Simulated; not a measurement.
The cerium ion Ce2+, 56 electrons, occupied as [Xe] 4f2. Calculated with a radial shooting solver on a logarithmic mesh with Libxc functionals: scalar-relativistic Kohn-Sham, r2SCAN, spin-polarised, spherical densities, finite nucleus; open shells are filled with parallel spins first (spin-orbit coupling, left out, can overturn this in heavy ions); meta-GGA in the generalised Kohn-Sham scheme; Fermi nuclear charge, rms radius 4.8771 fm.

Unscreened Slater integrals over Kohn-Sham orbitals (eV). They are taken over the spin-up orbitals. Empty in this configuration: 5d.

integral     value
F0(4f,4f)   21.446
F2(4f,4f)   9.6864
F4(4f,4f)   5.9816
F6(4f,4f)   4.2768
F0(4f,5p)   15.710
F2(4f,5p)   6.0841
G2(4f,5p)   3.8666
G4(4f,5p)   2.8484
F0(4f,5s)   17.390
G3(4f,5s)   4.0932
F0(4f,4d)   25.766
F2(4f,4d)   11.739
F4(4f,4d)   7.3652
G1(4f,4d)   13.777
G3(4f,4d)   8.5081
G5(4f,4d)   5.9772
F0(4f,5d)   11.683
F2(4f,5d)   3.5052
F4(4f,5d)   1.8665
G1(4f,5d)   2.3074
G3(4f,5d)   1.6861
G5(4f,5d)   1.2434
F0(5p,5p)   13.739
F2(5p,5p)   7.4326
F0(5p,5s)   14.649
G1(5p,5s)   9.8379
F0(5p,4d)   17.160
F2(5p,4d)   4.8524
G1(5p,4d)   1.3838
G3(5p,4d)   1.3374
F0(5p,5d)   10.910
F2(5p,5d)   5.2253
G1(5p,5d)   6.0331
G3(5p,5d)   3.7320
F0(5s,5s)   15.828
F0(5s,4d)   19.362
G2(5s,4d)   2.1290
F0(5s,5d)   11.300
G2(5s,5d)   3.7800
F0(4d,4d)   32.689
F2(4d,4d)   16.653
F4(4d,4d)   11.131
F0(4d,5d)   12.303
F2(4d,5d)   2.3284
F4(4d,5d)  0.95906
G0(4d,5d)  0.50662
G2(4d,5d)  0.60487
G4(4d,5d)  0.49661
F0(5d,5d)   9.3916
F2(5d,5d)   4.8932
F4(5d,5d)   3.2317

Derived for the open shells (J is the average intra-shell exchange parameter used in DFT+U). 4f: F4/F2 = 0.618, F6/F2 = 0.442, J = (286 F2 + 195 F4 + 250 F6)/6435 = 0.7779 eV.

The calculation behind this needed 0.27 s (wall time) on one thread (processor not recorded).
